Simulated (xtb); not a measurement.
Cl4Hf, charge -1, quartet, geometry from GFN2-xTB of the parent state (such geometries of metal compounds can be far from the true shape) (the quartet is an excited state: one electron added to closed-shell HfCl4 gives a doublet ground state).

xtb was given this input:
```
$ xtb mol.xyz --gfn 2 --chrg -1 --uhf 3 --json

# file mol.xyz
5

Hf     0.00000000     0.00000000    -0.00000000
Cl     1.82374327    -0.59211105    -1.26725200
Cl     0.68133758     0.49595755     2.13830958
Cl    -1.01228908     1.84282251    -0.92835265
Cl    -1.49279177    -1.74666901     0.05729507
```

Task: What total energy does GFN2-xTB run with xtb give?

Result: -20.0400 Eh

Task: What is the computed partial charges in atom order (GFN2-xTB)?

Result: Hf1 0.17, Cl2 -0.29, Cl3 -0.29, Cl4 -0.29, Cl5 -0.29
